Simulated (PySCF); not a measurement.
Point groups of optimised structures. The calculation used PBE0-D3(BJ)/def2-SVP geometry optimisation, gas phase (PySCF 2.14.0). The symmetry is that of the one conformer found, every atom within 0.08 Å of its image; none is proved a minimum here. Atoms past krypton carry def2 core potentials.

**Question.** `[H][Si]([H])([H])C#N` (Si(CN)H3): symmetry, top, dipole?

**Answer.** C3v; prolate symmetric top; symmetry number 3; 6 operations, which sort the 6 atoms into 4 sets; dipole 3.35 D, along the axis; A, B, C = 83271, 4928, 4928 MHz.

**Question.** Point group, rotor type and polarity of Ag(CO)I, `[O+]#[C-]->[Ag][I]`?

**Answer.** C∞v; linear; symmetry number 1; dipole 5.69 D, along the axis.

**Question.** What symmetry has `[F:1][CH:2]([F:3])[SiH:4]1[CH2:5][SiH2:6][CH2:7]1` with F1–C2–Si4–C5 53°, C2–Si4–C5–Si6 -103°, Si4–C5–Si6–C7 -8°, C5–Si6–C7–Si4 8°, C2–Si4–C7–Si6 102°?

**Answer.** C1; near-prolate asymmetric top; symmetry number 1; this conformer is chiral (no improper operation); dipole 1.82 D; A, B, C = 3085, 1173, 1135 MHz.

**Question.** Point group, rotor type and polarity of `[CH2:1]=[C:2]([CH3:3])[SiH2:4][O:5][C:6](=[O:7])[CH2:8][C:9]#[N:10]` with C1–C2–Si4–O5 129°, C2–Si4–O5–C6 179°, Si4–O5–C6–O7 5°, O5–C6–C8–C9 20°?

**Answer.** C1; asymmetric top; symmetry number 1; this conformer is chiral (no improper operation); dipole 1.84 D.

**Question.** `[CH3:1][CH:2]([CH3:3])[NH2:4]` with C1–C2–N4–H 178° and 61°: symmetry, top, dipole?

**Answer.** Cs; asymmetric top; symmetry number 1; 2 operations, which sort the 13 atoms into 8 sets; dipole 1.28 D, in the bc plane, which is the mirror; A, B, C = 8413, 8005, 4689 MHz; heavy atoms equivalent by symmetry: C1/C3.

**Question.** What symmetry has `C[C@@H]1C[C@@H]2CC[C@H]1N2`?

**Answer.** C1; asymmetric top; symmetry number 1; this conformer is chiral (no improper operation); dipole 1.01 D; A, B, C = 3189, 2091, 1897 MHz.

Cost: 6 timed runs behind this (PBE0-D3(BJ)/def2-SVP geometry optimisation; inputs of 4 to 21 atoms) took 3.9 s to 15 min of wall time each (median 61 s), on one thread of Arm Neoverse N1 or Arm Neoverse V2 (where recorded). Some hosts were shared, so the times are rough.
